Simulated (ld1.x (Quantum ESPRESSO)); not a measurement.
**Plane-wave convergence, PAW potential for fluorine (F)**

| Quantity | Value |
| --- | --- |
| Element | fluorine |
| Generator | ld1.x (Quantum ESPRESSO) 7.5 |
| Type | PAW |
| Functional | PBEsol |
| Relativity | non-relativistic |
| Frozen core | [He] |
| Valence charge | 7 |
| Reference configuration | 2s2 2p5 |
| Partial waves | 2s (bound): rcut 0.70, rcutus 0.80 bohr; 2s channel at -1.8 Ry: rcut 0.70, rcutus 0.80 bohr; 2p (bound): rcut 1.30, rcutus 1.70 bohr; 2p channel at 1.1 Ry: rcut 1.30, rcutus 1.70 bohr; 3d channel at 0.3 Ry: rcut 1.35, rcutus 1.65 bohr; 3d channel at 2.25 Ry: rcut 1.35, rcutus 1.65 bohr |
| Local potential | all-electron potential smoothed inside 1.45 bohr (lloc = -2) |
| Core correction | Bessel-smoothed model core, default radius (core density twice the valence density) |
| Augmentation charge | BG, radius 0.60 bohr |

The pseudo-atom Hamiltonian at the reference potential is diagonalised in spherical Bessel functions j_l(qr) that vanish at 20 bohr, with q² up to the cutoff. All-electron valence levels (Ry): 2s -2.1786, 2p -0.8130.

Question: How do the lowest levels (Ry) of each channel move with the cutoff, and are there ghosts?

Answer:

```csv
cutoff (Ry),s #1,p #1,p #2,d #1,d #2,f #1,Σ f·Δε (mRy)
8,-1.9636,-0.6048,0.0444,0.0807,0.1930,0.1213,1471.0
12,-2.1138,-0.7477,0.0435,0.0807,0.1930,0.1213,456.3
18,-2.1702,-0.8021,0.0432,0.0807,0.1930,0.1213,71.4
25,-2.1773,-0.8121,0.0429,0.0807,0.1930,0.1213,7.5
35,-2.1778,-0.8127,0.0428,0.0807,0.1930,0.1213,3.1
45,-2.1780,-0.8129,0.0427,0.0807,0.1930,0.1213,1.6
55,-2.1783,-0.8130,0.0427,0.0807,0.1930,0.1213,0.9
70,-2.1783,-0.8130,0.0427,0.0807,0.1930,0.1213,0.8
400,-2.1787,-0.8130,0.0427,0.0807,0.1930,0.1213,0.0
```

Result: no extra level below or beside the all-electron valence levels (s, p, d, f tested); 10 mRy is reached at 25 Ry and 1 mRy at 55 Ry.

Test run stopped at test 3 of 7 (negative rho).

The calculation behind this took 3.5 s of wall time on one thread (processor not recorded).
